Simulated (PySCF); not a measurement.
Isomers of C6H9FOSi. Level of theory: PBE0-D3(BJ)/def2-SVP geometry optimisation, gas phase (PySCF 2.14.0). Energies are electronic, without zero-point or thermal terms, for one conformer each. No frequencies were run at this level. Point groups hold within 0.08 Å.

Question: Order them by energy at this level, lowest first, and give relative energies in kcal/mol.
A. `[CH:1]#[C:2][C@@H:3]1[CH2:4][O:5][CH2:6][C@H:7]([F:8])[SiH2:9]1` with C2–C3–C4–O5 180°, C3–C4–O5–C6 74°, C4–O5–C6–C7 -76°, O5–C6–C7–F8 -179°
B. `[CH3:1][C:2]#[C:3][Si@@:4]1([F:5])[CH2:6][CH2:7][CH2:8][O:9]1` with C3–Si4–C6–C7 144°, Si4–C6–C7–C8 -37°, C6–C7–C8–O9 39°, C7–C8–O9–Si4 -20°

Answer: B (0.0), A (97.0).

As drawn, the lower has an Si–O bond and an Si–F bond, which the higher lacks.

| SMILES | E (Eh) | E rel (kcal/mol) | dipole (D) | point group | A, B, C (MHz) |
| --- | --- | --- | --- | --- | --- |
| CC#C[Si@@]1(F)CCCO1 | -697.71900 | 0.0 | 2.93 | C1 | 2661, 747.3, 702.5 |
| C#C[C@@H]1COC[C@H](F)[SiH2]1 | -697.56439 | 97.0 | 0.93 | C1 | 2523, 943.8, 727.6 |

How do the relative energies change in single points at HF/pcSseg-1 (no added dispersion term) on the same geometries?

```tsv
SMILES	PBE0-D3(BJ)/def2-SVP (kcal/mol)	HF/pcSseg-1 (kcal/mol)	shift
CC#C[Si@@]1(F)CCCO1	0.0	0.0	0.0
C#C[C@@H]1COC[C@H](F)[SiH2]1	97.0	104.4	+7.4
```

Each column counts from its own lowest isomer. The order is unchanged; the largest shift is 7.4 kcal/mol.

Wall times with 18 atoms in the input: HF/pcSseg-1 NMR shielding (2 runs), 18 to 19 s each; PBE0-D3(BJ)/def2-SVP geometry optimisation (2 runs), 2.3 to 2.6 min each. They ran on one thread of Arm Neoverse V1. The times give a sense of scale, and aren't a controlled comparison. The hosts were shared with other jobs, which can slow a run.
